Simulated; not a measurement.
Reactions of `N=COBN`.

Isolated molecules relaxed with PBE0-D4/def2-TZVP; ΔE leaves out vibrations. CBS: MP2 limit from def2 TZ/QZ plus the TZ coupled-cluster correction, frozen cores. This one scheme is used for every species. DFT in def2-TZVPP. B3LYP here is the variant with VWN-RPA as its local correlation; programs differ in this. For Se outer-core shells are correlated without core-valence functions, which leaves a few kJ/mol of doubt a bond. Scalar relativity is left out up to krypton. One conformer a species, not always the lowest.

| reaction | B3LYP-D4 (kJ/mol) | HF/CBS(def2) (kJ/mol) | PBE0-D4 (kJ/mol) | PBE-D4 (kJ/mol) |
| --- | --- | --- | --- | --- |
| `N=COBN` + `NCS` → `N=CNCS` + `NBO` | -49 | -38 | -51 | -52 |
| `N=COBN` + `C=CC=C` → `C=CC=CC=N` + `NBO` | -21 | -17 | -23 | -24 |
| `N=COBN` + `CCF` → `BN` + `CC(F)OC=N` | 147 | 148 | 144 | 141 |
| `N=COBN` + fluoromethane → `NBCF` + `N=CO` | 97 | 106 | 90 | 86 |
| `N=COBN` + `N[CH]([AlH2])[SiH3]` → `NBC(N)[SiH3]` + `N=C[O][AlH2]` | -28 | -33 | -23 | -23 |
| `N=COBN` + H₂Se → `NB[SeH]` + `N=CO` | 46 | 52 | 36 | 33 |

Q: Give the CCSD(T)/CBS values in the same order. (Estimate.)

A: The calculation gave: -48, -24, 146, 96, -29, 40 kJ/mol.

Largest T1 diagnostic: 0.015, for `N=C[O][AlH2]`.

Wall-clock times of runs on species here (3 to 14 atoms): PBE-D4/def2-TZVPP single point (17 runs), 0.7 to 3.6 s each on 2 to 4 threads; PBE0-D4/def2-TZVP vibrational analysis (12 runs), 4.5 s to 3 min each on 2 threads. They ran on various AMD EPYC and Arm Neoverse processors (where recorded). Some hosts were shared, and the program was a development build.
